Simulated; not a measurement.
def2 core potentials replace the inner electrons of Sn.

# football cage [(HSn)11(allylSn)O14(OH)6]2+, six-coordinate site (charge 2, multiplicity 1)

Calculation: CAM-B3LYP-D3(BJ)/def2-SVP // PBE-D3(BJ)/def2-SVP.

- HOMO: -12.90 eV
- LUMO: -6.44 eV
- HOMO–LUMO gap: 6.46 eV
- total energy: -114344.51 eV

```xyz
57

Sn     2.7524    -0.1928    -0.8276
Sn     1.1762     2.6409    -0.3121
Sn    -2.0837     2.7006    -0.7389
Sn    -3.7588    -0.1095    -0.3885
Sn    -2.1716    -2.9436    -0.9213
Sn     1.0888    -3.0061    -0.4874
O      2.1049     1.1014     0.7349
O     -0.5904     2.7094     0.7905
O     -2.9049     1.4140     0.7445
O     -2.9596    -1.7330     0.6438
O     -0.6834    -3.0958     0.6055
O      2.0704    -1.5675     0.6568
Sn     1.4710    -0.2749     2.2955
Sn    -1.4528     1.4741     2.3365
Sn    -1.5124    -1.9319     2.2236
O     -0.5007    -0.2238     1.4630
O      0.4226     1.2902     3.3625
O     -2.4175    -0.2447     3.2228
O      0.3870    -1.9009     3.2497
O      1.9652     1.4254    -1.8816
O     -0.3123     2.7860    -1.8339
O     -3.0632     1.2550    -1.8795
O     -3.1027    -1.3959    -1.9634
O     -0.4003    -3.0098    -2.0168
O      1.9141    -1.7163    -1.9758
Sn     0.5091     1.6299    -3.4542
Sn    -2.4730    -0.0293    -3.5013
Sn     0.4567    -1.7784    -3.5605
O     -0.5011    -0.0849    -2.6923
O     -1.4092     1.5974    -4.4377
O     -1.4595    -1.6284    -4.5365
O      1.3562    -0.0567    -4.4972
H      4.4570    -0.2149    -0.9670
H      2.0462     4.1021    -0.1345
H     -2.9110     4.1930    -0.8319
H     -5.4615    -0.0872    -0.2490
H     -3.0437    -4.4008    -1.1115
H      1.9139    -4.5014    -0.4056
H     -2.1603     2.6930     3.3163
H     -2.2471    -3.1875     3.1355
H      0.9200     1.9561     3.8804
H     -2.8857    -0.2636     4.0797
H      0.7629    -2.6404     3.7646
H      1.2384     2.8820    -4.3742
H     -3.8945     0.0222    -4.4617
H      1.1513    -2.9912    -4.5569
H     -1.7570     2.2416    -5.0838
H     -1.8213    -2.2115    -5.2310
H      2.0759    -0.0471    -5.1571
C      3.2790    -0.1834     3.5276
C      3.5723     1.2360     3.8642
C      3.2928     1.8195     5.0502
H      4.0622    -0.6702     2.9147
H      3.0540    -0.8084     4.4140
H      4.0453     1.8381     3.0679
H      2.8385     1.2531     5.8812
H      3.5548     2.8710     5.2447
```
Charge +2, spin multiplicity 1.
